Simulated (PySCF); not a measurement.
Be(SMe)(GeH3) (CH6BeGeS), SMILES C[S][Be][GeH3]. Atoms are numbered in the order given.

```xyz
10

Be     0.1607    -0.0572    -0.4702
S     -0.2288    -0.5690    -2.2622
C     -1.9977    -1.1034    -2.1210
H     -2.1027    -1.9615    -1.4442
H     -2.3101    -1.4080    -3.1285
H     -2.6397    -0.2778    -1.7869
Ge     0.6194     0.5453     1.5848
H      0.8657    -0.6515     2.5362
H      1.8874     1.4301     1.6795
H     -0.5189     1.3732     2.2328
```

Geometry optimised at B3LYP-D3(BJ)/def2-SVP. The structure was generated by enumeration; whether it is a known compound was not checked. One conformer was computed; it need not be the lowest.

Level of theory: ωB97X/def2-TZVP (PySCF).

ESP charges are fitted to the potential on shells at 1.4 to 2.0 van der Waals radii. Atomic charges (e):

```csv
atom,meta-Löwdin,ESP fit,Mulliken,IAO
Be1,1.09,0.45,0.12,1.28
S2,-0.64,-0.32,-0.14,-0.72
C3,-0.37,-0.46,-0.35,-0.48
H4,0.13,0.16,0.14,0.15
H5,0.14,0.22,0.15,0.17
H6,0.13,0.16,0.14,0.15
Ge7,-0.31,-0.15,-0.06,-0.31
H8,-0.05,-0.02,0.00,-0.08
H9,-0.05,-0.02,0.00,-0.08
H10,-0.05,-0.02,0.00,-0.08
```
